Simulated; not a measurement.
Zr3+, configuration [Kr] 4d1.

All-electron calculation, Dirac Kohn-Sham, PBEsol, spin-unpolarised, spherical densities, finite nucleus; open shells fill j = l - 1/2 first; Fermi nuclear charge, rms radius 4.2694 fm. Program: a radial shooting solver on a logarithmic mesh with Libxc functionals.

Energy parts (eV):
| part | energy |
|---|---|
| total | -97833.151 |
| kinetic | 101094.838 |
| electron-nucleus | -235148.652 |
| Hartree | 39249.031 |
| exchange-correlation | -3028.368 |

Orbitals (lengths in bohr, moments of r in powers of bohr; r(max) is where P^2 peaks):
orbital  occ.  eigenvalue (eV)      <r>   r(max)
1s1/2       2        -17832.81  0.03708  0.02415
2s1/2       2        -2494.609   0.1624   0.1371
2p1/2       2        -2286.388   0.1387   0.1070
2p3/2       4        -2200.620   0.1431   0.1106
3s1/2       2        -431.7008   0.4586   0.4086
3p1/2       2        -354.2026   0.4551   0.3963
3p3/2       4        -340.5347   0.4656   0.4055
3d3/2       4        -203.7810   0.4504   0.3456
3d5/2       6        -201.2822   0.4539   0.3483
4s1/2       2         -81.4407    1.202    1.075
4p1/2       2         -60.3574    1.322    1.156
4p3/2       4         -58.5066    1.350    1.181
4d3/2       1         -28.2450    1.823    1.493
4d5/2       0         -28.0561    1.834    1.503

The highest occupied level is 4d3/2 at -28.245 eV. Summed over all electrons, <r^2> = 24.14 bohr^2, which gives a Langevin (diamagnetic) susceptibility term of -19.1 x 10^-6 cm^3/mol.

Time and hardware: the run behind this took 0.1 s on one thread (processor not recorded).
